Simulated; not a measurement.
Kinetic energies: the exact non-interacting value of the Kohn-Sham orbitals and orbital-free approximations, as 100 (|E| - |E exact|)/|E exact|, negative where the magnitude is too small. Species: Eu2+ [Xe] 4f7; S4+ [Ne] 3s2. All-electron calculation, non-relativistic Kohn-Sham, PBE, spin-polarised, spherical densities, point nucleus. Program: a radial shooting solver on a logarithmic mesh with Libxc functionals. Every spin shell is full or empty, so the densities are truly spherical. Functionals are evaluated on that one density, not self-consistently.

| functional | Eu2+ | S4+ |
|---|---|---|
| exact (hartree) | 10422.7 | 393.280 |
| Thomas-Fermi | -5.01 | -7.33 |
| TF + vW | +33.48 | +54.34 |
| TF + vW/9 | -0.74 | -0.47 |
| TF + vW/5 | +2.69 | +5.01 |
| LC94 | -0.01 | +0.21 |
| revAPBEK | +0.19 | +0.70 |
| Thakkar | -0.73 | +0.01 |
| LKT | +17.48 | +31.28 |

Of two timed runs behind this, the shorter took 0.18 s of wall time and the longer 0.38 s, on one thread of Arm Neoverse N1. The hosts were shared with other jobs, which can slow a run.
